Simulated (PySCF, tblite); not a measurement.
Isomers of C6H11F3, one GFN2-xTB conformer each. Single-point energies are computed at PBE0/pcSseg-1 (PySCF, gas phase, no added dispersion term), electronic only.

Problem. Rank them by PBE0/pcSseg-1 energy, lowest first (kJ/mol).
A. `[CH3:1][C@@H:2]([CH2:3][F:4])[CH2:5][C@H:6]([F:7])[CH2:8][F:9]` with C1–C2–C3–F4 73°, C1–C2–C5–C6 -178°, C2–C5–C6–F7 -51°, C5–C6–C8–F9 45°
B. `[CH3:1][CH:2]([CH3:3])[CH2:4][CH2:5][C:6]([F:7])([F:8])[F:9]` with C1–C2–C4–C5 -64°, C2–C4–C5–C6 -174°
C. `[CH3:1][C@@H:2]([CH2:3][F:4])[C@@:5]([CH3:6])([F:7])[CH2:8][F:9]` with C1–C2–C3–F4 65°, C1–C2–C5–C6 -49°, C2–C5–C8–F9 -36°
D. `[CH3:1][C@@H:2]([CH:3]([F:4])[F:5])[C:6]([CH3:7])([CH3:8])[F:9]` with C1–C2–C3–F4 -71°, C1–C2–C6–C7 64°

Solution. B (0.0), D (36.9), C (89.8), A (101.3).

As drawn, the lowest has two fluorines on one carbon, which the highest lacks. GFN2-xTB itself gives, in the same order: 0.0, 13.8, 41.2, 50.7. Both levels put the same isomer lowest; measured from each level's own lowest isomer, the values differ by up to 50.6 kJ/mol (C[C@@H](CF)C[C@H](F)CF: 50.7 against 101.3).

Problem. Which frontier levels, dipoles and rotational constants go with these structures?

Solution. 
```
                  SMILES  HOMO (eV, PBE0/pcSseg-1)  LUMO (eV)  dipole (D)       A, B, C (MHz)
         CC(C)CCC(F)(F)F                     -9.39       1.26        2.64  3224, 729.2, 683.1
  C[C@@H](C(F)F)C(C)(C)F                     -8.97       1.25        2.50    2353, 1113, 1066
C[C@@H](CF)[C@@](C)(F)CF                     -8.92       1.43        0.88    1804, 1378, 1116
  C[C@@H](CF)C[C@H](F)CF                     -9.01       1.32        1.00  2447, 854.3, 794.5
```

Problem. What happens when harmonic zero-point energies from GFN2-xTB frequencies are added?

Solution. 
```tsv
SMILES	ZPE (kJ/mol)	electronic (kJ/mol)	with ZPE (kJ/mol)
CC(C)CCC(F)(F)F	427.1	0.0	0.0
C[C@@H](C(F)F)C(C)(C)F	424.9	36.9	34.8
C[C@@H](CF)[C@@](C)(F)CF	426.5	89.8	89.2
C[C@@H](CF)C[C@H](F)CF	427.4	101.3	101.6
```

The zero-point energies span 2.5 kJ/mol. The order is unchanged.

Wall-clock times with 20 atoms in the input: PBE0/pcSseg-1 NMR shielding in PySCF (4 runs), 25 to 79 s each. They ran on one thread of various Arm Neoverse and Intel Xeon processors. The hosts were shared with other jobs.
